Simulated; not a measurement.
Results of a calculation; reference values are marked as such.
All-electron atom: Ra36+ in [Kr] 4d10 4f6.

Code: a radial shooting solver on a logarithmic mesh with Libxc functionals. Model: scalar-relativistic Kohn-Sham, PBE, spin-polarised, spherical densities, finite nucleus; open shells are filled with parallel spins first (spin-orbit coupling, left out, can overturn this in heavy ions); Fermi nuclear charge, rms radius 5.7211 fm.

Energy parts (Ry):
total: -48507.8270
kinetic: 56222.8390
electron-nucleus: -116756.6890
Hartree: 12791.0541
exchange-correlation: -765.0311

Orbitals (lengths in bohr, moments of r in powers of bohr; r(90%) holds 90 % of the orbital's charge):
orbital  occ.  eigenvalue (Ry)      <r^2>       <r^4>  r(90%)
1s down     1        -7751.907  0.0002963   2.475e-07  0.0269
1s up       1        -7751.905  0.0002963   2.475e-07  0.0269
2s up       1        -1505.421   0.004452  0.00003460  0.0954
2s down     1        -1505.397   0.004452  0.00003459  0.0954
2p up       3        -1284.692   0.003895  0.00003022  0.0922
2p down     3        -1284.672   0.003895  0.00003021  0.0922
3s up       1        -446.8501    0.02836    0.001209   0.231
3s down     1        -446.2128    0.02831    0.001204   0.231
3p up       3        -384.6867    0.02986    0.001389   0.240
3p down     3        -384.0221    0.02979    0.001383   0.240
3d up       5        -327.2054    0.02474    0.001060   0.225
3d down     5        -326.6959    0.02466    0.001054   0.225
4s up       1        -176.3745     0.1235     0.02146   0.471
4s down     1        -175.4688     0.1238     0.02158   0.472
4p up       3        -154.9140     0.1386     0.02738   0.502
4p down     3        -154.0697     0.1390     0.02757   0.503
4d up       5        -132.6298     0.1441     0.03080   0.519
4d down     5        -131.7886     0.1447     0.03111   0.521
4f up       6        -109.9239     0.1289     0.02688   0.506
4f down     0        -108.9412     0.1299     0.02739   0.508

The highest occupied level is 4f up at -1495.6 eV. Spin moment in Bohr magnetons: 6. The density falls to 0.001 e/bohr^3 at r = 1.05 bohr. The spin density at the nucleus is -83.1 e/bohr^3 (1s 0.2, 2s -18.4, 3s -178.9, 4s 114.0).

Cost: the run behind this needed 0.21 s of wall time on one thread (processor not recorded).
